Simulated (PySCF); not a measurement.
Molfile (atoms numbered from 1):
```
C8H8
     RDKit          3D

 16 16  0  0  0  0  0  0  0  0999 V2000
    0.8751    2.8841    0.2793 C   0  0  0  0  0  0  0  0  0  0  0  0
    0.4371    1.7803    0.1221 C   0  0  0  0  0  0  0  0  0  0  0  0
   -0.0911    0.4611   -0.0675 C   0  0  1  0  0  0  0  0  0  0  0  0
   -1.4168    0.2220    0.5528 C   0  0  0  0  0  0  0  0  0  0  0  0
   -1.9792   -0.9675    0.6876 C   0  0  0  0  0  0  0  0  0  0  0  0
    0.2361   -0.2245   -1.4096 C   0  0  0  0  0  0  0  0  0  0  0  0
    0.8851   -0.6521   -0.1794 C   0  0  0  0  0  0  0  0  0  0  0  0
    1.7188   -1.4388    0.4464 C   0  0  0  0  0  0  0  0  0  0  0  0
    1.2578    3.8505    0.4193 H   0  0  0  0  0  0  0  0  0  0  0  0
   -1.9222    1.1138    0.8996 H   0  0  0  0  0  0  0  0  0  0  0  0
   -1.4902   -1.8721    0.3641 H   0  0  0  0  0  0  0  0  0  0  0  0
   -2.9519   -1.0827    1.1333 H   0  0  0  0  0  0  0  0  0  0  0  0
    0.8077    0.3416   -2.1323 H   0  0  0  0  0  0  0  0  0  0  0  0
   -0.5346   -0.8487   -1.8407 H   0  0  0  0  0  0  0  0  0  0  0  0
    2.2795   -2.1972   -0.0774 H   0  0  0  0  0  0  0  0  0  0  0  0
    1.8811   -1.3608    1.5091 H   0  0  0  0  0  0  0  0  0  0  0  0
  1  2  3  0
  3  2  1  6
  3  4  1  0
  4  5  2  0
  3  6  1  0
  6  7  1  0
  7  8  2  0
  7  3  1  0
  1  9  1  0
  4 10  1  0
  5 11  1  0
  5 12  1  0
  6 13  1  0
  6 14  1  0
  8 15  1  0
  8 16  1  0
M  END
```

Geometry: GFN2-xTB; GIAO shifts from PySCF 2.14, gas phase, non-relativistic, averaged over equivalent atoms.

At PBE0/pcSseg-1 (176 basis functions, 36 s wall time on 1 thread of an Arm Neoverse N1, shared host):
```json
{"atoms": "C4", "δ (ppm)": "151.6"}
{"atoms": "C7", "δ (ppm)": "149.3"}
{"atoms": "C5", "δ (ppm)": "118.6"}
{"atoms": "C8", "δ (ppm)": "110.5"}
{"atoms": "C2", "δ (ppm)": "92.5"}
{"atoms": "C1", "δ (ppm)": "70.6"}
{"atoms": "C6", "δ (ppm)": "31.4"}
{"atoms": "C3", "δ (ppm)": "19.0"}
{"atoms": "H10", "δ (ppm)": "6.80"}
{"atoms": "H16", "δ (ppm)": "6.00"}
{"atoms": "H15", "δ (ppm)": "5.95"}
{"atoms": "H12", "δ (ppm)": "5.29"}
{"atoms": "H11", "δ (ppm)": "4.98"}
{"atoms": "H13", "δ (ppm)": "1.93"}
{"atoms": "H14", "δ (ppm)": "1.35"}
{"atoms": "H9", "δ (ppm)": "1.30"}
```

Referencing at the same level of theory: $^{13}$C (186.93 ppm) and $^{1}$H (31.72 ppm) vs TMS.

**Question.** Estimate the result of repeating the calculation with HSE06/pcSseg-1.

**Answer.** 
| atoms | δ at HSE06/pcSseg-1 | change |
| --- | --- | --- |
| C4 | 151.9 | +0.3 |
| C7 | 149.7 | +0.4 |
| C5 | 118.6 | +0.0 |
| C8 | 110.6 | +0.1 |
| C2 | 92.5 | +0.0 |
| C1 | 70.6 | +0.0 |
| C6 | 31.5 | +0.1 |
| C3 | 19.1 | +0.1 |
| H10 | 6.79 | -0.01 |
| H16 | 5.99 | -0.01 |
| H15 | 5.94 | -0.01 |
| H12 | 5.27 | -0.02 |
| H11 | 4.96 | -0.02 |
| H13 | 1.93 | +0.00 |
| H14 | 1.35 | +0.00 |
| H9 | 1.28 | -0.02 |

Scale: TMS for $^{13}$C (σ = 186.23 ppm) and $^{1}$H (σ = 31.72 ppm) (reference shieldings calculated alike).

The largest change is at C7 (fully substituted alkene carbon). Cost: 176 basis functions, 84 s wall time on 1 thread of an Arm Neoverse N1, shared host. The order of the carbon signals is the same at both levels.
